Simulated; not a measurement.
Ionisation ladder of ytterbium, from Yb66+ to Yb69+. Each ion is in the ground configuration listed by NIST, and IE = E(next ion) - E(this ion), with E = 0 for the bare nucleus. Calculated with a radial shooting solver on a logarithmic mesh with Libxc functionals: scalar-relativistic Kohn-Sham, r2SCAN, spin-polarised, spherical densities, finite nucleus; open shells are filled with parallel spins first (spin-orbit coupling, left out, can overturn this in heavy ions); meta-GGA in the generalised Kohn-Sham scheme; Fermi nuclear charge, rms radius 5.3108 fm.

| species | configuration | E (hartree) | IE, Delta-SCF (eV) | -e(HOMO) (eV) | HOMO | IE, NIST (eV) | kind | error (eV) |
|---|---|---|---|---|---|---|---|---|
| Yb66+ | [He] 2s2 | -6487.2812 | 17081.9 | 16982.0 | 2s | 17050 | theory | +31.9 |
| Yb67+ | [He] 2s1 | -5859.5347 | 17393.0 | 17291.3 | 2s up | 17365.4 | theory | +27.5 |
| Yb68+ | [He] | -5220.3541 | 70365 | 69931 | 1s | 70123.0 | theory | +242.1 |
| Yb69+ | 1s1 | -2634.4828 | 71688 | 71250 | 1s up | 71574.6 | theory | +113.3 |

Reference values: NIST Atomic Spectra Database (exp. = measured, semi-emp. = semi-empirical, theory = theoretical value adopted there). The ionisation energy per charge of the ion left behind rises most, in proportion, at Yb68+ ([He]), from 255.78 to 1019.8 eV.

Time and hardware: 4 timed runs behind this took 0.02 to 0.05 s of wall time each, on one thread (processor not recorded).
